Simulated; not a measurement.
Species: the berkelium ion Bk5+. Configuration: [Rn] 5f5 7p1 (not the ground configuration). Calculated with a radial shooting solver on a logarithmic mesh with Libxc functionals: scalar-relativistic Kohn-Sham, PBEsol, spin-polarised, spherical densities, finite nucleus; open shells are filled with parallel spins first (spin-orbit coupling, left out, can overturn this in heavy ions); Fermi nuclear charge, rms radius 5.82 fm (estimated from 0.836 A^(1/3) + 0.57 fm).

X-ray form factor f0, the Fourier transform of the density (f0(0) = 92):

sin(theta)/lambda (1/angstrom),f0 (electrons)
0.05,91.097
0.1,88.630
0.15,85.137
0.2,81.124
0.25,76.921
0.3,72.736
0.4,64.961
0.5,58.411
0.6,53.004
0.8,44.430
1,37.831
1.25,31.503
1.5,26.499
2,19.200

Run time: the run behind this took 0.35 s of wall time on one thread (processor not recorded).
